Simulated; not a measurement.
Species: Fr3+. Configuration: [Hg] 6p4. Method: Dirac Kohn-Sham, OLYP, spin-unpolarised, spherical densities, point nucleus; open shells fill j = l - 1/2 first; computed with a radial shooting solver on a logarithmic mesh with Libxc functionals.

X-ray form factor f0, the Fourier transform of the density (f0(0) = 84):

sin(theta)/lambda (1/angstrom)  f0 (electrons)
0.05                                    83.110
0.1                                     80.650
0.15                                    77.129
0.2                                     73.122
0.25                                    69.066
0.3                                     65.200
0.4                                     58.300
0.5                                     52.398
0.6                                     47.299
0.8                                     39.116
1                                       32.919
1.25                                    26.844
1.5                                     22.153
2                                       16.404

Run time: the run behind this took 0.21 s of wall time on one thread (processor not recorded).
